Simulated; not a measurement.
The numbers below are computed, except where a source is named.
The californium ion Cf10+ is in [Hg] 5f4 6p4. Code: a radial shooting solver on a logarithmic mesh with Libxc functionals. Model: scalar-relativistic Kohn-Sham, PBEsol, spin-polarised, spherical densities, finite nucleus; Fermi nuclear charge, rms radius of each element as measured or else 0.836 A^(1/3) + 0.57 fm. Open shells are filled with parallel spins first. One electron is removed from 5f, 5d, 6p, 6s in turn, with full relaxation. Which removal costs least, and what does each cost?

Answer. 6p 166.53 eV; 5f 173.20 eV; 6s 209.89 eV; 5d 302.23 eV. The 6p electron leaves first.

Time and hardware: 5 timed runs behind this needed 0.27 to 0.3 s of wall time each (median 0.29 s), on one thread (processor not recorded).
